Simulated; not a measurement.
Program: an electronic-structure code. Geometries: PBE0-D4/def2-TZVP. ΔE: electronic, gas phase. CCSD(T)/CBS adds triple-zeta CCSD(T) − MP2 to the extrapolated MP2 energy (def2 sets, frozen cores). This one scheme is used for every species. Functionals use def2-TZVPP. Each species was taken in one conformer, which may not be the lowest.

Consider the formal exchange of groups at a B–C bond: `[SiH3]BCS[SiH3]` + `C=O` → `O=CB[SiH3]` + `CS[SiH3]`.

CCSD(T)/CBS gives +3.4 kJ/mol.

Question: Another level gave +2.4 kJ/mol. Which?
A. HF/def2-TZVPP
B. r2SCAN/def2-TZVPP
C. ωB97X-V/def2-TZVPP
D. B2PLYP/def2-TZVPP

Answer: C. ωB97X-V 2.4, B2PLYP -4.4, r2SCAN -12.1, HF/def2-TZVPP 14.0 kJ/mol.

Largest T1 diagnostic among the species: 0.021, so the coupled-cluster value is less sure than usual.

The D4 term adds +7.5 kJ/mol with B3LYP and +4.4 kJ/mol with PBE0; it sums over pairs of atoms, weighted by their polarisabilities, and B3LYP, whose exchange is more repulsive, gets the larger term. From PBE to PBE0 (25 % exact exchange), in def2-TZVPP and without D4, ΔE moves by +11.6 kJ/mol.

B3LYP here is the variant with VWN-RPA as its local correlation; programs differ in this.

CCSD(T)/CBS has its own doubt, a few kJ/mol and more with outer-core shells, so smaller differences from it don't rank the levels.

Wall-clock times of runs on species here (4 to 14 atoms): PBE0-D4/def2-TZVPP single point (4 runs), 0.35 to 6 s each; CCSD(T)/def2-TZVPP single point (4 runs), 1 s to 17 min each. They ran on 2 to 4 threads of Arm Neoverse V1 or Arm Neoverse V2 (where recorded). Some hosts were shared, so the times are rough. The program was a development build.
